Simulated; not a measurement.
Results of a calculation; reference values are marked as such.
Fm4+, configuration [Rn] 5f10 (the NIST ground configuration). Level of theory: scalar-relativistic Kohn-Sham, SOGGA, spin-polarised, spherical densities, finite nucleus; open shells are filled with parallel spins first (spin-orbit coupling, left out, can overturn this in heavy ions); Fermi nuclear charge, rms radius 5.89 fm (estimated from 0.836 A^(1/3) + 0.57 fm) (a radial shooting solver on a logarithmic mesh with Libxc functionals).

Normalised radial functions P(r) = r R(r), r in bohr:

```
   r/bohr * 6s down, o 6p up, + 5f down (the largest magnitude, 1.1, reaches the edge; | marks zero, & curves that meet)
 0.002487                             &  *
 0.002872                             &   *
 0.003317                             +o  *
 0.003831                             +o  *
  0.00446                             +o  *
 0.005151                             +o  *
 0.005948                             +o *
  0.00687                             +o *
 0.007934                             + o*
 0.009163                             + &
  0.01067                             +* o
  0.01232                             &  o
  0.01423                            *+  o
  0.01643                           * +   o
  0.01898                          *  +   o
  0.02209                         *   +    o
  0.02551                        *    +    o
  0.02946                        *    +    o
  0.03403                        *    +   o
   0.0393                        *    |+ o
  0.04538                          *  |+o
  0.05283                            *o+
  0.06102                           o | &
  0.07047                         o   |  + *
  0.08138                       o     |   +  *
  0.09398                       o     |     + *
   0.1085                       o     |      *+
   0.1264                         o   |   *     +
   0.1459                            &|           +
   0.1685                       *     |  o         +
   0.1946                   *         |      o      +
   0.2248                   *         |        o    +
   0.2617                     *       |       o  +
   0.3022                            *|    o  +
    0.349                            o| +   *
   0.4031                      o  +   |            *
   0.4655                 o+          |              *
   0.5376            +   o            |           *
   0.6259      +            o         |   *
   0.7228   +                  *   o  |
   0.8347   +        *                |     o
    0.964    +*                       |              o
    1.113  *    +                     |                    o
    1.286    *     +                  |                       o
    1.497        *     +              |                      o
    1.729              *   +          |                   o
    1.996                    *+       |              o
    2.306                        &    |         o
    2.663                          +* |     o
    3.075                           +*|  o
     3.58                            +*o
    4.135                             &o
    4.775                             &
```

6s down: eigenvalue -103.93 eV, 5 radial nodes at r = 0.0131, 0.0552, 0.142, 0.311, 0.661 bohr, <r> = 1.23 bohr, 90 % of the charge inside 1.74 bohr. 6p up: eigenvalue -68.258 eV, 4 radial nodes at r = 0.0532, 0.151, 0.342, 0.757 bohr, <r> = 1.50 bohr, 90 % of the charge inside 2.14 bohr. 5f down: eigenvalue -50.092 eV, 1 radial node at r = 0.369 bohr, <r> = 1.03 bohr, 90 % of the charge inside 1.61 bohr.

The run behind this needed 0.36 s on one thread (processor not recorded).
